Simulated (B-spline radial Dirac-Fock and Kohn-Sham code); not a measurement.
# Elastic scattering of 100 eV electrons by atomic seaborgium

Method: relativistic (Dirac) partial waves in the static field of the Dirac-Fock atom with Furness-McCarthy exchange, without polarisation or absorption potentials. Computed with a radial finite-basis atomic code. Below a few hundred eV the neglected polarisation potential matters, most of all at small angles.

```tsv
θ (°)	dσ/dΩ (Å²/sr)	Sherman function
0	39.8	0.000
1	39.6	0.001
2	39.1	0.003
3	38.2	0.004
5	35.7	0.007
7	32.2	0.010
10	26.0	0.016
15	15.8	0.030
20	8.22	0.051
25	3.59	0.087
30	1.25	0.141
40	0.115	-0.442
50	0.309	-0.449
60	0.240	-0.440
70	0.0481	-0.537
80	0.0350	0.964
90	0.0627	0.670
100	0.0140	0.639
110	0.0649	-0.464
120	0.278	-0.159
130	0.361	-0.081
140	0.145	-0.047
150	0.0133	0.261
160	0.466	0.001
170	1.32	-0.002
180	1.76	0.000
```

The total elastic cross section is 11.3 Å², the first transport cross section 2.80 Å² and the second, weighted with (3/2) sin²θ, 2.56 Å². The mean deflection is ⟨1 − cos θ⟩ = 0.247, and 11 % of the collisions scatter beyond 90°.

On this grid of angles the cross section has minima near 40°, 80°, 100°, 150°, from interference among the few low partial waves with large phase shifts.
